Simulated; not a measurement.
The numbers below are computed, except where a source is named.
Mc, configuration [Rn] 5f14 6d10 7s2 7p3 (a chosen configuration; the ground configuration is not known). Code: a radial shooting solver on a logarithmic mesh with Libxc functionals. Model: scalar-relativistic Kohn-Sham, PW91, spin-polarised, spherical densities, finite nucleus; open shells are filled with parallel spins first (spin-orbit coupling, left out, can overturn this in heavy ions); Fermi nuclear charge, rms radius 6.1 fm (estimated from 0.836 A^(1/3) + 0.57 fm).

Unscreened Slater integrals over Kohn-Sham orbitals (hartree). They are taken over the spin-up orbitals.

F0(7p,7p): 0.27990
F2(7p,7p): 0.15041
F0(7p,7s): 0.32875
G1(7p,7s): 0.15324
F0(7p,6d): 0.34672
F2(7p,6d): 0.11243
G1(7p,6d): 0.048630
G3(7p,6d): 0.038653
F0(7p,6p): 0.35695
F2(7p,6p): 0.078700
G0(7p,6p): 0.011158
G2(7p,6p): 0.015578
F0(7s,7s): 0.43521
F0(7s,6d): 0.49309
G2(7s,6d): 0.16538
F0(7s,6p): 0.52614
G1(7s,6p): 0.063716
F0(6d,6d): 0.61089
F2(6d,6d): 0.32641
F4(6d,6d): 0.22013
F0(6d,6p): 0.69318
F2(6d,6p): 0.34641
G1(6d,6p): 0.39289
G3(6d,6p): 0.24886
F0(6p,6p): 0.83414
F2(6p,6p): 0.45770

Derived for the open shells (J is the average intra-shell exchange parameter used in DFT+U). 7p: J = F2/5 = 0.03008 hartree.

The run behind this took 0.38 s of wall time on one thread of Arm Neoverse V2. The host was shared, so the time is rough.
